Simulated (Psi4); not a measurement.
Hg, singlet (core potentials on Hg).

Input for Psi4:
```
memory 2 GB

molecule {
0 1
Hg    0.00000000    0.00000000    0.00000000
}

set {
  basis def2-svp
}

energy('bp86')
print_variables()
```

Problem. What does this run give for the total energy, number of basis functions?

Solution. 
```yaml
total_energy: -153.660551 Ha
number_of_basis_functions: 32
```
